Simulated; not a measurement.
# A basis-limit estimate, worked out

The pair of CH₄S (SMILES CS, atoms 1–6) and CHF₃O₃S (SMILES OS(=O)(=O)C(F)(F)F, atoms 7–15), both closed shells, in one local arrangement (a lower one may exist), relaxed at PBE0-D4/def2-TZVP:

C1  (-0.268, 0.068, -2.769)
S2  (1.310, -0.121, -1.906)
H3  (-1.055, 0.337, -2.069)
H4  (-0.489, -0.901, -3.216)
H5  (-0.178, 0.810, -3.560)
H6  (1.338, 1.091, -1.329)
O7  (0.139, -1.440, 0.607)
S8  (-0.809, -0.438, 1.315)
O9  (-1.242, 0.568, 0.401)
O10  (-1.713, -1.165, 2.128)
C11  (0.383, 0.396, 2.451)
F12  (1.360, 0.952, 1.737)
F13  (-0.248, 1.340, 3.126)
F14  (0.910, -0.473, 3.294)
H15  (0.562, -1.023, -0.211)
(Å)

Both fragments are computed in the basis of the whole pair.

Program: an electronic-structure code. Basis: def2-TZVPPD and def2-QZVPPD. Cores are frozen in the correlated methods.

Energies in eV:

| quantity | pair | first fragment | second fragment |
| --- | --- | --- | --- |
| Hartree–Fock, triple zeta (X = 3) | -38010.86508 | -11911.86942 | -26098.71130 |
| Hartree–Fock, quadruple zeta (X = 4) | -38012.21392 | -11912.21779 | -26099.71205 |
| MP2 correlation, X = 3 | -59.39218 | -9.97099 | -49.17972 |
| MP2 correlation, X = 4 | -64.16314 | -10.65338 | -53.24418 |
| CCSD(T) correlation, X = 3 | -62.54970 | -11.32838 | -51.00641 |

Problem. Work out the interaction energy at the basis limit: extrapolate Hartree–Fock as E(X) = E∞ + A exp(−7.88 √X) and the MP2 correlation as E(X) = E∞ + B X^−2.97 (the exponents that Neese and Valeev fitted for def2-TZVPP and QZVPP, reused here for the diffuse sets), then add CCSD(T) − MP2 in triple zeta.

Solution. Each step is linear, so take the differences first (pair − first fragment − second fragment): Hartree–Fock -0.28436 (X = 3) and -0.28408 (X = 4); MP2 correlation -0.24147 and -0.26558; CCSD(T) correlation -0.21491.
Two points give E∞ = E(4) + w [E(4) − E(3)], with w = 1/(exp(7.88 (2 − √3)) − 1) = 0.1377 for Hartree–Fock and w = 1/((4/3)^2.97 − 1) = 0.7407 for the correlation.
Hartree–Fock: -0.28408 + 0.1377 × 0.00028 = -0.2840 eV.
MP2 correlation: -0.26558 + 0.7407 × (-0.02411) = -0.2834 eV.
CCSD(T) − MP2: -0.21491 − (-0.24147) = 0.0266 eV.
Sum: -0.2840 + (-0.2834) + 0.0266 = -0.5408 eV, or -12.47 kcal/mol. Plain CCSD(T) in triple zeta gives -0.4993 eV, so the larger basis shifts the result by -0.0415 eV.

T1 diagnostic: at most 0.016.

For scale, one of the runs: CCSD(T)/def2-TZVPPD, 501 basis functions (an equivalent command: `dft run in.yaml --threads 6 --backend cuda`). The run took 41 s on 6 CPU threads and a share of one NVIDIA H100 (shared host), with 2.9 GiB of host memory at its peak.
